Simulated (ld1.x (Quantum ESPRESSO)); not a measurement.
## Transferability test, ultrasoft potential for uranium (U)

ld1.x (Quantum ESPRESSO) 7.5 input, shortened:

```
&input
   title='U', zed=92., rel=1, dft='PBESOL', iswitch=3,
   config='[Rn] 5f4 6d0 7s2 7p0'
 /
 &inputp
   pseudotype=3, tm=.true., lloc=-1, rcloc=1.70,
   nlcc=.false.,
   which_augfun='PSQ', rmatch_augfun=1.30
 /
8
6S  1  0   2.00   0.00  1.90  2.40  0.0
7S  2  0   2.00   0.00  1.90  2.40  0.0
6P  2  1   6.00   0.00  2.40  2.70  0.0
7P  3  1   0.00   0.00  2.40  2.70  0.0
6D  3  2   0.00   0.00  3.00  4.00  0.0
6D  3  2   0.00   4.85  3.00  4.00  0.0
5F  4  3   4.00   0.00  1.75  2.25  0.0
5F  4  3   0.00   1.65  1.75  2.25  0.0
 &test
   configts(1)='5f4 6s2 6p6 6d0 7s2 7p0'
 /
```

Energies are relative to the spin-unpolarised reference configuration 5f4 6s2 6p6 6d0 7s2 7p0; without spin polarisation the order of configurations can differ from experiment.

Its overlap operator is not positive definite in a basis up to 400 Ry (lowest eigenvalue p -0.05), so the file is unfit for use: the generalised eigenproblem breaks down once the basis is large enough, and its test numbers describe a broken file.

```
      valence configuration  charge  ΔE all-electron (eV)  error AE − PS (meV)
    5f3 6s2 6p6 6d1 7s2 7p0       0                 0.103                 +284
    5f3 6s2 6p6 6d1 7s1 7p0      +1                 6.848                 +278
    5f3 6s2 6p6 6d1 7s0 7p0      +2                18.880                 +284
5f3 6s2 6p6 6d1.5 7s1.5 7p0       0                 1.079                 +293
    5f3 6s1 6p6 6d1 7s2 7p0      +1                52.995                 +262
    5f3 6s2 6p6 6d1 7s1 7p1       0                 3.332                 +290
    5f4 6s2 6p6 6d1 7s0 7p0      +1                 8.086                 -5.9
```

ld1.x printed “convergence not achieved” for 1 of the counted tests; its residual had stalled under 1e-8, short of the target of 1e-14.

Note: ghost state, extra bound levels that the all-electron valence spectrum of the same l lacks: s at -256.3 eV (p not tested). A true bound ghost makes a file unfit for plane-wave use.

The calculation behind this took 3.3 s of wall time on one thread (processor not recorded).
